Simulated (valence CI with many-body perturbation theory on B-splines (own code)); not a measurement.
Results of a calculation; reference values are marked as such.
Rn⁴⁷⁺: what the settings do

Method: valence CI with perturbative core correlation (CI+MBPT): three valence electrons over a frozen Dirac-Fock core [Kr], radial functions for each j: 6 s, 6 p, 5 d, 5 f, 1 g, with the one-electron correlation potential Σ1, the two-electron term Σ2, the three-electron term Σ3, Breit, model QED; selected CI, second order for the rest, scaled by the run's own slope (own B-spline code, finite nucleus).

No measured spectrum was set against this ion. As an estimate, large intervals hold to a few tenths of a per cent, small ones and those within an open d or f shell to about a per cent. Only levels of the ground parity were solved; by the run's estimate the other parity begins above the list, which can be wrong where configurations are misplaced.

The reference run has the lowest level (4d3/2^3) J=3/2 and an ionisation energy of 2536.06 eV. Its largest variational space holds 2421 state functions.

Levels are named by their leading jj configuration (3d3/2^4 stands for four electrons in 3d with j = 3/2), which in mixed levels can hold well under half, so a name can repeat and another be missing. Letters in brackets count levels of one name in rising energy.

Changed runs:
A. logarithmic knot step 0.27 → 0.4; box radius (bohr) 3.111 → 4.52
B. shift of the energy in Σ1 (hartree) 0 → -20.833; hole-hole ladder in Σ2 on → off
C. size limit of the variational space 10000 → 3000; scale of Σ1 1 → 0
D. start configuration 4d3 → 4s3 (bad on purpose)

Excitation energies of the reference run in cm⁻¹, and shifts in cm⁻¹:

| Level | Reference | A | B | C |
| --- | --- | --- | --- | --- |
| (4d3/2^2 4d5/2) J=5/2 [a] | 299379 | -4.4 | +319424 | -1101 |
| (4d3/2^2 4d5/2) J=3/2 | 321426 | -4.8 | +318446 | -1092 |
| (4d3/2^2 4d5/2) J=7/2 | 341003 | -2.4 | +320762 | -1119 |
| (4d3/2^2 4d5/2) J=9/2 | 341240 | -1.9 | +317220 | -1111 |
| (4d3/2^2 4d5/2) J=1/2 | 342965 | -4.3 | +320299 | -1098 |
| (4d3/2^2 4d5/2) J=5/2 [b] | 432778 | +2.0 | +327386 | -1131 |
| (4d3/2 4d5/2^2) J=7/2 [a] | 633758 | -5.2 | +638972 | -2189 |
| (4d3/2 4d5/2^2) J=9/2 | 653995 | -4.6 | +640395 | -2208 |
| (4d3/2 4d5/2^2) J=3/2 [a] | 670137 | -3.8 | +642153 | -2196 |
| (4d3/2 4d5/2^2) J=1/2 | 682078 | -4.4 |  | -2198 |
| (4d3/2 4d5/2^2) J=5/2 [a] | 684860 | -4.5 |  | -2181 |
| (4d3/2 4d5/2^2) J=11/2 | 691499 | -2.8 |  | -2214 |
| Ionisation energy (eV) | 2536.06 | -0.015 | +5.23 | -3.02 |

A blank means that the level has no clear partner in that run.

Run D: It gave no result: a shell was given more electrons than it holds. The program said: "a valence shell holds more than 4l+2 electrons".

Run times: 4 of the runs behind this took 45 to 57 s of wall time each, on one thread of Arm Neoverse N1. The hosts were shared with other jobs, which can slow a run.
